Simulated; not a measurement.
A CCSD(T) single point on C2H6SSi (`C=C([SiH3])S`).

```yaml
crystal:
  periodic: [false, false, false]
  atoms:
    - {symbol: C, position_ang: [-0.648114, 1.261163, 0.087709]}
    - {symbol: C, position_ang: [0.137342, 0.248546, -0.283334]}
    - {symbol: Si, position_ang: [0.080236, -1.378111, 0.647283]}
    - {symbol: S, position_ang: [1.268377, 0.296444, -1.619887]}
    - {symbol: H, position_ang: [-1.325200, 1.155959, 0.927873]}
    - {symbol: H, position_ang: [-0.648099, 2.220585, -0.422802]}
    - {symbol: H, position_ang: [1.416706, -1.695149, 1.213500]}
    - {symbol: H, position_ang: [-0.313810, -2.481096, -0.266729]}
    - {symbol: H, position_ang: [-0.916290, -1.238859, 1.738188]}
    - {symbol: H, position_ang: [1.031653, 1.559520, -2.018801]}
basis:
  gaussian: {orbitals: def2-SVP}
correlation: {method: ccsd_t}
```

```sh
$ dft run in.yaml --threads 2 --pin off --events-out ev --progress --plain --max-ram 4352MiB
```

The program prints (abridged):

```
Functional definition: HF
924 factors; integrals over basis functions are off by at most 1.5e-3 eV
mean field evaluation 1: about -20824.9069 eV, gradient 2.4e1 eV
mean field evaluation 2: about -20824.9133 eV, gradient 2.4e1 eV
mean field evaluation 4: about -20827.1561 eV, gradient 3.2e0 eV
mean field evaluation 8: about -20827.2063 eV, gradient 6.9e-4 eV
mean field -20827.20625213 eV, -765.3857125784 hartree, gradient 1.6e-6 eV, S^2 0.000000; 0 other end points of the search recorded, 0 dependent functions left out; unrestricted orbitals would lower it
12 core orbitals not correlated: weight in the atoms' cores, before any rotation towards them, 1.000 or more for the frozen orbitals, at most 0.000 for the correlated occupied ones
reference -20827.20625213 eV, -765.3857125784 hartree; 12, 12 occupied and 70, 70 virtual orbitals, 924 factors
second order -13.65921169 eV of doubles, -0.00000000 eV of singles
cycle   1  -14.61883626 eV  change   -9.6e-1 eV  update   9.4e-2
cycle   2  -15.11422373 eV  change   -5.0e-1 eV  update   3.0e-2
cycle   3  -15.19610866 eV  change   -8.2e-2 eV  update   1.3e-2
cycle   4  -15.19526975 eV  change    8.4e-4 eV  update   3.8e-3
cycle   5  -15.19564349 eV  change   -3.7e-4 eV  update   1.5e-3
cycle   6  -15.19540808 eV  change    2.4e-4 eV  update   4.1e-4
cycle   7  -15.19538783 eV  change    2.0e-5 eV  update   1.7e-4
cycle   8  -15.19541072 eV  change   -2.3e-5 eV  update   7.2e-5
cycle   9  -15.19539524 eV  change    1.5e-5 eV  update   2.4e-5
perturbative correction -0.52213073 eV, -0.0191879505 hartree
Total energy: -20842.92377811 eV, -765.9633210042 hartree
```

Hardware: 2 threads of an Arm Neoverse V2 on a shared host. Wall time 4 s, peak host memory 0.32 GiB.

The correlation energy is -15.718 eV, 3.3 % of it from (T); the T1 diagnostic reads 0.0118.
